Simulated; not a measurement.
Results of a calculation; reference values are marked as such.
Fr, 87 electrons, occupied as [Rn] 7s1 (the NIST ground configuration). Level of theory: scalar-relativistic Kohn-Sham, LDA (Slater exchange, VWN5 correlation), spin-polarised, spherical densities, point nucleus; open shells are filled with parallel spins first (spin-orbit coupling, left out, can overturn this in heavy ions); hard spherical wall at 6 bohr (a radial shooting solver on a logarithmic mesh with Libxc functionals).

Unscreened Slater integrals over Kohn-Sham orbitals (hartree). They are taken over the spin-up orbitals. Empty in this configuration: 6d.

\begin{tabular}{lr}
integral & value \\ \hline
F0(7s,7s) & 0.24779 \\
F0(7s,6p) & 0.28467 \\
G1(7s,6p) & 0.045376 \\
F0(7s,6s) & 0.29702 \\
G0(7s,6s) & 0.018551 \\
F0(7s,5d) & 0.31484 \\
G2(7s,5d) & 0.016952 \\
F0(7s,6d) & 0.25803 \\
G2(7s,6d) & 0.11792 \\
F0(6p,6p) & 0.39700 \\
F2(6p,6p) & 0.21442 \\
F0(6p,6s) & 0.44076 \\
G1(6p,6s) & 0.26844 \\
F0(6p,5d) & 0.49086 \\
F2(6p,5d) & 0.15411 \\
G1(6p,5d) & 0.049796 \\
G3(6p,5d) & 0.045164 \\
F0(6p,6d) & 0.31093 \\
F2(6p,6d) & 0.14658 \\
G1(6p,6d) & 0.15371 \\
G3(6p,6d) & 0.096605 \\
F0(6s,6s) & 0.50990 \\
F0(6s,5d) & 0.60406 \\
G2(6s,5d) & 0.11194 \\
F0(6s,6d) & 0.32503 \\
G2(6s,6d) & 0.064194 \\
F0(5d,5d) & 0.86955 \\
F2(5d,5d) & 0.45933 \\
F4(5d,5d) & 0.31049 \\
F0(5d,6d) & 0.34006 \\
F2(5d,6d) & 0.063333 \\
F4(5d,6d) & 0.024641 \\
G0(5d,6d) & 0.011053 \\
G2(5d,6d) & 0.014015 \\
G4(5d,6d) & 0.011705 \\
F0(6d,6d) & 0.27381 \\
F2(6d,6d) & 0.15689 \\
F4(6d,6d) & 0.10778 \\
\end{tabular}

Cost: the calculation behind this took 0.31 s (wall time) on one thread (processor not recorded).
